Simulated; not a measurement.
The numbers below are computed, except where a source is named.
Am, 95 electrons, occupied as [Rn] 5f7 7s2 (the NIST ground configuration).

Level of theory: scalar-relativistic Kohn-Sham, TASK exchange with Perdew-Wang LDA correlation, spin-polarised, spherical densities, finite nucleus; open shells are filled with parallel spins first (spin-orbit coupling, left out, can overturn this in heavy ions); meta-GGA in the generalised Kohn-Sham scheme; Fermi nuclear charge, rms radius 5.9048 fm (a radial shooting solver on a logarithmic mesh with Libxc functionals).

Energy parts (Ry):
part                        energy
total                  -60735.2825
kinetic                 72320.4857
electron-nucleus      -154588.2412
Hartree                 22526.5478
exchange-correlation     -994.0749

Orbitals (lengths in bohr, moments of r in powers of bohr; r(max) is where P^2 peaks):
orbital  occ.  eigenvalue (Ry)    r(max)   <1/r>
1s down     1        -9227.934  0.007663   129.9
1s up       1        -9227.934  0.007663   129.9
2s up       1        -1750.310   0.04596   30.67
2s down     1        -1750.309   0.04596   30.67
2p up       3        -1438.299   0.03962   25.16
2p down     3        -1438.299   0.03962   25.16
3s up       1        -447.7652    0.1303   11.28
3s down     1        -447.6875    0.1303   11.28
3p up       3        -361.5945    0.1339   9.740
3p down     3        -361.5122    0.1339   9.741
3d up       5        -290.0312    0.1096   8.995
3d down     5        -289.9663    0.1096   8.996
4s up       1        -116.8217    0.2898   4.936
4s down     1        -116.7746    0.2899   4.934
4p up       3        -88.58510    0.3112   4.309
4p down     3        -88.54747    0.3112   4.308
4d up       5        -61.26934    0.3138   3.891
4d down     5        -61.22570    0.3139   3.890
4f up       7        -32.75230    0.2709   3.548
4f down     7        -32.67477    0.2711   3.548
5s up       1        -26.50792    0.5985   2.242
5s down     1        -26.28982    0.5972   2.253
5p up       3        -17.62716    0.6665   1.924
5p down     3        -17.32122    0.6643   1.936
5d up       5         -8.52915    0.7494   1.603
5d down     5         -8.12382    0.7449   1.616
6s up       1         -4.09456     1.268  0.9574
6s down     1         -3.69350     1.278  0.9383
6p up       3         -1.92382     1.521  0.7566
6p down     3         -1.61831     1.549  0.7259
7s up       1         -0.31357     3.575  0.3037
5f up       7         -0.30689    0.9558   1.036
7s down     1         -0.26845     3.803  0.2799

The highest occupied level is 7s down at -3.652 eV. The density falls to 0.001 e/bohr^3 at r = 5.29 bohr. The electron density at the nucleus is 8.803e+06 e/bohr^3 (large components only).

Time and hardware: the calculation behind this took 0.5 s (wall time) on one thread (processor not recorded).
